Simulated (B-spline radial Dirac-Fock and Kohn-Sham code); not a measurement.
# Bk⁸⁷⁺: scattering cross sections and density moments

System: the Bk⁸⁷⁺ ion, [He] 2s2 2p6.

Model: configuration-average Dirac-Fock orbitals. Program: a radial finite-basis atomic code.

- Sum of ⟨r⟩: 0.4168 bohr
- Sum of ⟨r²⟩: 0.02410 bohr²
- Sum of ⟨1/r⟩: 508.82 per bohr
- Langevin diamagnetic susceptibility: -0.0191 × 10⁻⁶ cm³/mol
- Lamb shielding (α²/3)Σ⟨1/r⟩: 9032 ppm

Coherent scattering is the Thomson cross section weighted by f₀², without anomalous dispersion; incoherent scattering is Klein-Nishina weighted by S. The Lamb formula is the non-relativistic shielding expression. Electron correlation is left out. A dash stands where the photon energy is too low for the impulse approximation behind that column.

| hν (keV) | coherent (b) | incoherent (b) | incoherent per electron (b) |
| --- | --- | --- | --- |
| 8.0478 | 66.03 | – | – |
| 10 | 65.76 | – | – |
| 17.4793 | 64.24 | – | – |
| 20 | 63.57 | – | – |
| 30 | 60.17 | – | – |
| 200 | 11.55 | 2.436 | 0.244 |
| 500 | 2.663 | 2.401 | 0.240 |
| 1000 | 0.7596 | 1.948 | 0.195 |

Incoherent scattering overtakes coherent scattering between 500 and 1000 keV.

Values without a named source are computed, but for edge energies of neutral atoms, which are taken from tables.
